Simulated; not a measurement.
Species: the hassium ion Hs72+. Configuration: [Kr].

All-electron calculation, Dirac Kohn-Sham, BLYP, spin-unpolarised, spherical densities, point nucleus. Program: a radial shooting solver on a logarithmic mesh with Libxc functionals.

Energy parts (Ry):
part                        energy
total                  -76370.4860
kinetic                110242.6587
electron-nucleus      -197401.5320
Hartree                 11704.1869
exchange-correlation     -915.7995

Orbitals (lengths in bohr, moments of r in powers of bohr; r(90%) holds 90 % of the orbital's charge):
orbital  occ.  eigenvalue (Ry)      <r^2>  <1/r>  r(90%)  small-component weight
1s1/2       2        -13180.34  0.0001581  173.9  0.0198                1.90e-01
2s1/2       2        -2912.478   0.002261  45.91  0.0691                4.64e-02
2p1/2       2        -2830.478   0.001490  45.54  0.0588                4.65e-02
2p3/2       4        -2177.249   0.002635  27.56  0.0757                3.60e-02
3s1/2       2        -1015.777    0.01452  16.40   0.166                1.66e-02
3p1/2       2        -980.7433    0.01279  16.21   0.159                1.66e-02
3p3/2       4        -818.6487    0.01831  11.41   0.188                1.36e-02
3d3/2       4        -770.8754    0.01337  11.28   0.166                1.34e-02
3d5/2       6        -741.5683    0.01475  10.52   0.173                1.27e-02
4s1/2       2        -487.9163    0.05731  7.665   0.320                7.59e-03
4p1/2       2        -472.2653    0.05509  7.546   0.317                7.48e-03
4p3/2       4        -415.9257    0.07124  5.858   0.358                6.48e-03
4d3/2       0        -394.6959    0.06434  5.734   0.345                6.27e-03
4d5/2       0        -384.2265    0.06840  5.457   0.355                6.06e-03
5s1/2       0        -285.3641     0.1647  4.344   0.534                4.21e-03
5p1/2       0        -277.7059     0.1635  4.282   0.534                4.15e-03
5p3/2       0        -252.3711     0.2007  3.501   0.590                3.68e-03

The highest occupied level is 4p3/2 at -5659.0 eV. For comparison, the ionisation energy in NIST's Atomic Spectra Database is 5700 eV (theoretical). In exact Kohn-Sham theory the highest level is minus the ionisation energy, but local and semilocal functionals leave it too shallow, through self-interaction and a potential that decays too fast; potentials with the right tail come closer. Summed over all electrons, <r^2> = 0.7979 bohr^2, which gives a Langevin (diamagnetic) susceptibility term of -0.632 x 10^-6 cm^3/mol. The density falls to 0.001 e/bohr^3 at r = 0.66 bohr.

The calculation behind this took 0.1 s on one thread of AMD EPYC 7R43. The host was shared with other jobs.
